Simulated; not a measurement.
Values are calculated unless marked as measured or tabulated.
All-electron atom: the thorium ion Th81+ in [He] 2s2 2p5. Level of theory: scalar-relativistic Kohn-Sham, exchange-only LDA, spin-polarised, spherical densities, point nucleus; open shells are filled with parallel spins first (spin-orbit coupling, left out, can overturn this in heavy ions) (a radial shooting solver on a logarithmic mesh with Libxc functionals).

Radial electron density D(r) = 4 pi r^2 rho(r):

| r (bohr) | D(r) (e/bohr) | spin D(r) |
|---|---|---|
| 0.0006167 | 9.933 | -0.000271 |
| 0.0007654 | 13.39 | -0.000169 |
| 0.0009424 | 17.73 | 0.000154 |
| 0.00117 | 23.55 | 0.000992 |
| 0.001452 | 30.97 | 0.00291 |
| 0.001787 | 39.85 | 0.00681 |
| 0.002218 | 50.99 | 0.0152 |
| 0.002731 | 63.50 | 0.0313 |
| 0.003389 | 77.94 | 0.0643 |
| 0.004173 | 92.39 | 0.126 |
| 0.005179 | 106.5 | 0.247 |
| 0.006428 | 117.6 | 0.474 |
| 0.007914 | 123.4 | 0.867 |
| 0.009822 | 122.7 | 1.58 |
| 0.01209 | 115.5 | 2.71 |
| 0.01501 | 104.2 | 4.53 |
| 0.01848 | 94.93 | 7.05 |
| 0.02293 | 93.33 | 10.4 |
| 0.02846 | 102.7 | 14.0 |
| 0.03505 | 117.2 | 16.7 |
| 0.04349 | 125.4 | 17.5 |
| 0.05355 | 115.0 | 15.6 |
| 0.06646 | 84.37 | 11.2 |
| 0.08183 | 48.05 | 6.35 |
| 0.1016 | 19.13 | 2.55 |
| 0.126 | 5.011 | 0.685 |
| 0.1552 | 0.8502 | 0.120 |
| 0.1926 | 0.07275 | 0.0107 |
| 0.2371 | 0.003295 | 0.000507 |

D(r) has 2 maxima, at r = 0.00864, 0.0435 bohr, and minima at 0.0213 bohr, inside which lie 2.05 electrons.

Cost: the calculation behind this took 0.1 s of wall time on one thread (processor not recorded).
